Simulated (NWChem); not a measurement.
System: C2HCl2 cation

Input file for NWChem:

```
start job
memory heap 200 mb stack 900 mb global 1100 mb
charge 1
geometry units angstroms
  Cl    -0.260444    -2.080120     0.000000
  C      0.242298    -0.602786     0.000000
  C      0.678684     0.621104     0.000000
  Cl    -0.324744     1.980280     0.000000
  H      1.778086     0.755737     0.000000
end
basis spherical
  * library 3-21g
end
dft
  xc b3lyp
  iterations 150
end
driver
  maxiter 120
end
task dft optimize
task dft freq
```

Output (shortened):

```
             Northwest Computational Chemistry Package (NWChem) 7.3.0
             --------------------------------------------------------

 CS  symmetry detected

                             Geometry "geometry" -> ""
                             -------------------------

 Output coordinates in angstroms (scale by  1.889725989 to convert to a.u.)

  No.       Tag          Charge          X              Y              Z
 ---- ---------------- ---------- -------------- -------------- --------------
    1 Cl                  17.0000    -0.19751465    -2.06307504     0.00000000
    2 C                    6.0000     0.30044814    -0.58412327     0.00000000
    3 C                    6.0000     0.73287472     0.64117128     0.00000000
    4 Cl                  17.0000    -0.27494258     1.99709584     0.00000000
    5 H                    1.0000     1.83183568     0.77935821     0.00000000

 Effective nuclear repulsion energy (a.u.)     168.8299882139

      Symmetry information
      --------------------

 Group name             Cs
 Group number              2
 Group order               2
 No. of unique centers     5

                                Z-matrix (autoz)
                                --------

 Units are Angstrom for bonds and degrees for angles

      Type          Name      I     J     K     L     M      Value
      ----------- --------  ----- ----- ----- ----- ----- ----------
    1 Stretch                  1     2                       1.56053
    2 Stretch                  2     3                       1.29936
    3 Stretch                  3     4                       1.68945
    4 Stretch                  3     5                       1.10761
    5 Bend                     1     3     4               124.39205
    6 Bend                     1     3     5               116.15260
    7 Bend                     2     3     4               123.93893
    8 Bend                     2     3     5               116.60572
    9 Bend                     4     3     5               119.45535
   10 Torsion                  2     3     4     5         180.00000
   11 Torsion                  2     3     5     4         180.00000
   12 Torsion                  1     2     4     3         180.00000
   13 Torsion                  1     2     5     3         180.00000

                           NWChem Geometry Optimization
                           ----------------------------

 maximum gradient threshold         (gmax) =   0.000450
 rms gradient threshold             (grms) =   0.000300
 maximum cartesian step threshold   (xmax) =   0.001800
 rms cartesian step threshold       (xrms) =   0.001200
 fixed trust radius                (trust) =   0.300000
 source of zmatrix                         =   autoz

          -------------------
          Energy Minimization
          -------------------

 Using diagonal initial Hessian
 Scaling for Hessian diagonals: bonds = 1.00  angles = 0.25  torsions = 0.10

          --------
          Step   0

                                 NWChem DFT Module
                                 -----------------

 Summary of "ao basis" -> "ao basis" (spherical)
 ------------------------------------------------------------------------------
       Tag                 Description            Shells   Functions and Types
 ---------------- ------------------------------  ------  ---------------------
 Cl                          3-21g                   7       13   4s3p
 C                           3-21g                   5        9   3s2p
 H                           3-21g                   2        2   2s

      Symmetry analysis of basis
      --------------------------

        a'         36
        a"         10

            General Information
            -------------------
          SCF calculation type: DFT
          Wavefunction type:  closed shell.
          No. of atoms     :     5
          No. of electrons :    46
           Alpha electrons :    23
            Beta electrons :    23
          Charge           :     1
          Spin multiplicity:     1
          Use of symmetry is: on ; symmetry adaption is: on
          Maximum number of iterations: 150
          AO basis - number of functions:    46
                     number of shells:    26
          Convergence on energy requested:  1.00D-06
          Convergence on density requested:  1.00D-05
          Convergence on gradient requested:  5.00D-04

[...]

      ----------------------
      Optimization converged
      ----------------------

  Step       Energy      Delta E   Gmax     Grms     Xrms     Xmax
  ---- ---------------- -------- -------- -------- -------- --------
@    8    -991.91984078 -6.0D-07  0.00013  0.00004  0.00056  0.00108
                                     ok       ok       ok       ok

                                Z-matrix (autoz)
                                --------

 Units are Angstrom for bonds and degrees for angles

      Type          Name      I     J     K     L     M      Value     Gradient
      ----------- --------  ----- ----- ----- ----- ----- ---------- ----------
    1 Stretch                  1     2                       1.63056    0.00013
    2 Stretch                  2     3                       1.27899    0.00002
    3 Stretch                  3     4                       1.81653   -0.00001
    4 Stretch                  3     5                       1.08930   -0.00008
    5 Bend                     1     3     4               116.94298    0.00001
    6 Bend                     1     3     5               125.62058    0.00001
    7 Bend                     2     3     4               117.39901    0.00001
    8 Bend                     2     3     5               125.16455    0.00001
    9 Bend                     4     3     5               117.43644   -0.00002
   10 Torsion                  2     3     4     5         180.00000    0.00000
   11 Torsion                  2     3     5     4         180.00000    0.00000
   12 Torsion                  1     2     4     3         180.00000    0.00000
   13 Torsion                  1     2     5     3         180.00000    0.00000

                         Geometry "geometry" -> "geometry"
                         ---------------------------------

 Output coordinates in angstroms (scale by  1.889725989 to convert to a.u.)

  No.       Tag          Charge          X              Y              Z
 ---- ---------------- ---------- -------------- -------------- --------------
    1 Cl                  17.0000    -0.29469527    -2.08381621     0.00000000
    2 C                    6.0000     0.34040472    -0.58202985     0.00000000
    3 C                    6.0000     0.82179138     0.60291353     0.00000000
    4 Cl                  17.0000    -0.35774071     1.98438791     0.00000000
    5 H                    1.0000     1.88294119     0.84897164     0.00000000

 Effective nuclear repulsion energy (a.u.)     164.6129447942

      Symmetry information
      --------------------

 Group name             Cs
 Group number              2
 Group order               2
 No. of unique centers     5

                Final and change from initial internal coordinates
                --------------------------------------------------

                                Z-matrix (autoz)
                                --------

 Units are Angstrom for bonds and degrees for angles

[...]

 Rotational Constants
 --------------------
 A=   0.840438 cm-1  (  1.209176 K)
 B=   0.056447 cm-1  (  0.081212 K)
 C=   0.052894 cm-1  (  0.076101 K)

 Temperature                      =   298.15K
 frequency scaling parameter      =   1.0000

 Zero-Point correction to Energy  =   13.241 kcal/mol  (  0.021101 au)
 Thermal correction to Energy     =   16.076 kcal/mol  (  0.025619 au)
 Thermal correction to Enthalpy   =   16.669 kcal/mol  (  0.026563 au)

 Total Entropy                    =   71.716 cal/mol-K
   - Translational                =   39.546 cal/mol-K (mol. weight =  94.9455)
   - Rotational                   =   25.955 cal/mol-K (symmetry #  =        1)
   - Vibrational                  =    6.215 cal/mol-K

 Cv (constant volume heat capacity) =   13.446 cal/mol-K
   - Translational                  =    2.979 cal/mol-K
   - Rotational                     =    2.979 cal/mol-K
   - Vibrational                    =    7.488 cal/mol-K

[normal modes left out]

 ----------------------------------------------------------------------------
 Normal Eigenvalue ||           Projected Infra Red Intensities
  Mode   [cm**-1]  || [atomic units] [(debye/angs)**2] [(KM/mol)] [arbitrary]
 ------ ---------- || -------------- ----------------- ---------- -----------
    1       -0.000 ||    0.014286           0.330        13.926       4.410
    2        0.000 ||    0.005220           0.120         5.089       1.611
    3        0.000 ||    0.000072           0.002         0.070       0.022
    4        0.000 ||    0.004979           0.115         4.854       1.537
    5        0.000 ||    0.007984           0.184         7.783       2.464
    6        0.000 ||    0.009268           0.214         9.035       2.861
    7      107.260 ||    0.004242           0.098         4.135       1.310
    8      336.255 ||    0.012518           0.289        12.203       3.864
    9      460.880 ||    0.001247           0.029         1.216       0.385
   10      628.835 ||    0.010009           0.231         9.757       3.090
   11      777.296 ||    0.051435           1.187        50.142      15.878
   12      783.375 ||    0.049736           1.147        48.485      15.353
   13     1137.596 ||    0.009993           0.231         9.741       3.085
   14     1873.013 ||    0.127302           2.937       124.101      39.297
   15     3162.110 ||    0.177636           4.098       173.168      54.834
 ----------------------------------------------------------------------------
```

Level: B3LYP/3-21G.
